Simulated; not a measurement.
Reaction (formal exchange of groups at the In–O bond): `C[O][InH][NH2]` + `NCC(N)N` → `N[CH2][InH][NH2]` + `COC(N)N`

Gas-phase electronic energies from the program, PBE0-D4/def2-TZVP geometries. CBS: MP2 limit from def2 TZ/QZ plus the TZ coupled-cluster correction, frozen cores. DFT in def2-TZVPP. B3LYP here is the variant with VWN-RPA as its local correlation; programs differ in this. def2 core potentials past Kr. For In outer-core shells are correlated without core-valence functions, which leaves a few kJ/mol of doubt a bond. One conformer a species, not always the lowest.

CCSD(T)/CBS gives +76.2 kJ/mol.

Another level gave +63.4 kJ/mol. Which?
A. B3LYP/def2-TZVPP
B. PBE/def2-TZVPP
C. SCS-MP2/def2-TZVPP
D. CCSD(T)/def2-TZVPP

A. B3LYP 63.4, CCSD(T)/def2-TZVPP 69.9, PBE 58.6, SCS-MP2/def2-TZVPP 74.0 kJ/mol.

Largest T1 diagnostic among the species: 0.016.

From PBE to PBE0 (25 % exact exchange), in def2-TZVPP and without D4, ΔE moves by +3.7 kJ/mol.

CCSD(T)/CBS has its own doubt, a few kJ/mol and more with outer-core shells, so smaller differences from it don't rank the levels.

Wall times of runs on species here (10 to 14 atoms): PBE0-D4/def2-TZVPP single point (4 runs), 1 to 3.3 s each; CCSD(T)/def2-TZVPP single point (4 runs), 40 s to 5.1 min each. They ran on 4 threads of various AMD EPYC, Arm Neoverse and Intel Xeon processors. The hosts were shared, so the times are rough. The program was a development build.
